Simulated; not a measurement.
All-electron atom: Lr79+ in [Ar] 3d6. All-electron calculation, scalar-relativistic Kohn-Sham, LB94 model potential, spin-polarised, spherical densities, finite nucleus; open shells are filled with parallel spins first (spin-orbit coupling, left out, can overturn this in heavy ions); Fermi nuclear charge, rms radius 5.95 fm (estimated from 0.836 A^(1/3) + 0.57 fm). Program: a radial shooting solver on a logarithmic mesh with Libxc functionals.

Radial electron density D(r) = 4 pi r^2 rho(r):

r (bohr)   D(r) (e/bohr)  spin D(r)
0.000489           17.35  -0.000110
0.0006069          22.68  -0.000143
0.0007532          29.43  -0.000184
0.0009274          37.50  -0.000232
0.001151           47.73  -0.000290
0.001429           60.00  -0.000357
0.001773           74.31  -0.000429
0.002183           89.75  -0.000496
0.002709           106.8  -0.000548
0.003362           123.8  -0.000544
0.004173           138.9  -0.000395
0.005138           149.5   0.000111
0.006377           154.5    0.00167
0.007914           152.4    0.00619
0.009822           144.3     0.0191
0.01209            135.0     0.0535
0.01501            131.1      0.149
0.01863            139.9      0.400
0.02312            162.1       1.02
0.02846            186.9       2.36
0.03533            198.1       5.21
0.04384            181.5       10.5
0.05441            146.4       18.6
0.06753            122.5       28.5
0.08315            127.0       36.3
0.1032             139.1       37.5
0.1281             121.6       29.5
0.159              72.70       16.7
0.1957             28.42       6.49
0.2429             6.177       1.48
0.3015            0.6836      0.178
0.3741           0.03333    0.00974

D(r) has 3 maxima, at r = 0.00664, 0.0348, 0.105 bohr, and minima at 0.0147, 0.0720 bohr, inside which lie 1.84, 10.96 electrons.

Cost: the run behind this took 0.19 s of wall time on one thread (processor not recorded).
